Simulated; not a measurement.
Ce IX, 50 electrons, occupied as [Kr] 4d9 5s2 5p3 (not the ground configuration).

All-electron calculation, Dirac Kohn-Sham, revPBE, spin-unpolarised, spherical densities, point nucleus; open shells fill j = l - 1/2 first. Program: a radial shooting solver on a logarithmic mesh with Libxc functionals.

Energy parts (eV):
| part | energy |
|---|---|
| total | -240716.07 |
| kinetic | 258345.50 |
| electron-nucleus | -580234.93 |
| Hartree | 86774.33 |
| exchange-correlation | -5600.97 |

Orbitals (lengths in bohr, moments of r in powers of bohr):
orbital  occ.  eigenvalue (eV)      <r^2>   <1/r>
1s1/2       2        -40365.18  0.0008206   63.36
2s1/2       2        -6568.350    0.01300   14.94
2p1/2       2        -6207.828   0.009535   14.91
2p3/2       4        -5761.278    0.01080   13.51
3s1/2       2        -1514.331    0.08850   5.393
3p1/2       2        -1361.903    0.08341   5.305
3p3/2       4        -1274.026    0.09091   4.955
3d3/2       4        -1008.029    0.07440   4.820
3d5/2       6        -989.1534    0.07653   4.731
4s1/2       2        -402.1965     0.4482   2.260
4p1/2       2        -345.0937     0.4753   2.161
4p3/2       4        -325.6059     0.5131   2.049
4d3/2       4        -231.3913     0.5905   1.851
4d5/2       5        -227.8593     0.6042   1.824
5s1/2       2        -140.2367      2.038  0.9981
5p1/2       2        -121.4499      2.327  0.9283
4f5/2       0        -119.2558     0.8549   1.446
4f7/2       0        -118.7679     0.8629   1.438
5p3/2       1        -117.1473      2.478  0.8927
5d3/2       0         -88.0489      3.329  0.7652
5d5/2       0         -87.3340      3.384  0.7580
6s1/2       0         -69.7032      6.909  0.5376
6p1/2       0         -62.2840      7.911  0.5032
6p3/2       0         -60.7577      8.282  0.4897

The highest occupied level is 5p3/2 at -117.15 eV. The configuration is held as typed, so some empty levels lie below it. The density falls to 0.001 e/bohr^3 at r = 2.82 bohr.

Cost: the run behind this took 0.21 s of wall time on one thread of Arm Neoverse N1. The host was shared, so the time is rough.
